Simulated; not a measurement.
Results of a calculation; reference values are marked as such.
Trend from Rf3+ to Hs3+: ionisation energy by Delta-SCF between NIST ground configurations, and size. Code: a radial shooting solver on a logarithmic mesh with Libxc functionals. Model: Dirac Kohn-Sham, PBE, spin-unpolarised, spherical densities, finite nucleus; open shells fill j = l - 1/2 first; Fermi nuclear charge, rms radius of each element as measured or else 0.836 A^(1/3) + 0.57 fm.

Rf3+: configuration [Rn] 5f14 7s1; IE (eV) 31.954; NIST (eV) 31.87; kind theory; -e(HOMO) (eV) 27.933 (7s1/2); outermost 7s1/2; <r> outermost (bohr) 2.71; r at 0.001 e/bohr^3 (bohr) 3.81
Db3+: configuration [Rn] 5f14 6d2; IE (eV) 33.423; NIST (eV) 33; kind theory; -e(HOMO) (eV) 27.994 (6d3/2); outermost 6d3/2; <r> outermost (bohr) 2.02; r at 0.001 e/bohr^3 (bohr) 3.56
Sg3+: configuration [Rn] 5f14 6d3; IE (eV) 35.337; NIST (eV) 35.5; kind semi-emp.; -e(HOMO) (eV) 29.757 (6d3/2); outermost 6d3/2; <r> outermost (bohr) 1.93; r at 0.001 e/bohr^3 (bohr) 3.61
Bh3+: configuration [Rn] 5f14 6d4; IE (eV) 37.232; NIST (eV) 37.3; kind semi-emp.; -e(HOMO) (eV) 31.496 (6d3/2); outermost 6d3/2; <r> outermost (bohr) 1.86; r at 0.001 e/bohr^3 (bohr) 3.61
Hs3+: configuration [Rn] 5f14 6d4 7s1; IE (eV) 37.507; NIST (eV) 37.7; kind semi-emp.; -e(HOMO) (eV) 32.992 (7s1/2); outermost 7s1/2; <r> outermost (bohr) 2.40; r at 0.001 e/bohr^3 (bohr) 3.76

Reference values: NIST Atomic Spectra Database (exp. = measured, semi-emp. = semi-empirical, theory = theoretical value adopted there). Spin polarisation and multiplet splitting are left out, so open shells lie too high by an amount that depends on their filling.

Beside tabulated values, note that spin-unpolarised runs miss the spin-polarisation part of the exchange energy of open shells.

Run times: 10 timed runs behind this took 0.26 to 0.28 s of wall time each (median 0.28 s), on one thread (processor not recorded).
